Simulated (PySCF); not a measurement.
# One change at a time: excitation energies

Method: TDDFT B3LYP/def2-SVPD, vertical, gas phase, core orbitals frozen in the response (PySCF). Geometries: GFN2-xTB; one conformer of each isolated species. Triplets are in the Tamm–Dancoff approximation.

Parent: `C=C(C#N)C[SiH3]`, with lowest singlet excitation energy 5.84 eV, S1–T1 gap 2.25 eV, lowest triplet energy 3.59 eV, HOMO energy -7.62 eV, mean static polarisability 79.8 au, LUMO energy -1.71 eV. Its spectrum: 5.84 eV (f 0.264); 6.34 eV (f 0.006); 6.65 eV (f 0.002); 6.86 eV (f 0.006); 6.92 eV (f 0.076).

Shifts from the parent:

| change | SMILES | Δ S1 (eV) | Δ S1−T1 (eV) | Δ T1 (eV) | Δ HOMO (eV) | Δ α (au) | Δ LUMO (eV) |
| --- | --- | --- | --- | --- | --- | --- | --- |
| H on Si replaced by Cl | C=C(C#N)C[SiH2]Cl | +0.02 | -0.01 | +0.03 | -0.12 | +10.2 | -0.07 |
| H on Si replaced by F | C=C(C#N)C[SiH2]F | -0.02 | -0.05 | +0.02 | -0.25 | -3.2 | -0.23 |
| H on Si replaced by vinyl | C=C[SiH2]CC(=C)C#N | -0.38 | -0.36 | -0.03 | +0.12 | +23.2 | -0.01 |
| H on Si replaced by OCHO | C=C(C#N)C[SiH2]OC=O | -0.03 | -0.06 | +0.02 | -0.25 | +15.1 | -0.22 |
| H on Si replaced by ethynyl | C#C[SiH2]CC(=C)C#N | -0.12 | -0.12 | 0.00 | +0.04 | +18.5 | +0.04 |

Problem. Predict the same shifts for this change: H on Si replaced by COOH (`C=C(C#N)C[SiH2]C(=O)O`).

Solution. Δ lowest singlet excitation energy -0.84 eV, Δ S1–T1 gap -0.87 eV, Δ lowest triplet energy +0.03 eV, Δ HOMO energy -0.03 eV, Δ mean static polarisability +17.0 au, Δ LUMO energy -0.02 eV. Spectrum: 248 nm (f 0.003); 224 nm (f 0.029); 222 nm (f 0.005); 206 nm (f 0.195); 194 nm (f 0.003). S1 falls most with H on Si replaced by COOH (-0.84 eV), and none raises it by more than 0.03 eV. S1 is simply the lowest singlet of each species and needn't be the same kind of state throughout. Over these 6 changes the shifts of S1 and of the HOMO–LUMO gap correlate with r = 0.36.

Lowest levels of each derivative:
- `C=C(C#N)C[SiH2]Cl`: 5.86 eV (f 0.218); 6.33 eV (f 0.018); 6.50 eV (f 0.023)
- `C=C(C#N)C[SiH2]F`: 5.82 eV (f 0.219); 6.32 eV (f 0.005); 6.63 eV (f 0.036)
- `C=C[SiH2]CC(=C)C#N`: 5.46 eV (f 0.106); 5.77 eV (f 0.045); 6.11 eV (f 0.116)
- `C=C(C#N)C[SiH2]OC=O`: 5.81 eV (f 0.001); 5.86 eV (f 0.242); 6.08 eV (f 0.014)
- `C#C[SiH2]CC(=C)C#N`: 5.73 eV (f 0.115); 5.82 eV (f 0.012); 6.01 eV (f 0.106)
- `C=C(C#N)C[SiH2]C(=O)O`: 5.00 eV (f 0.003); 5.52 eV (f 0.029); 5.58 eV (f 0.005)

Cost: 7 timed runs behind this (TDDFT B3LYP/def2-SVPD; inputs of 13 to 17 atoms) needed 24 to 71 s of wall time each (median 49 s), on one thread of Arm Neoverse V1 or Arm Neoverse V2. The hosts were shared, so the times are rough.
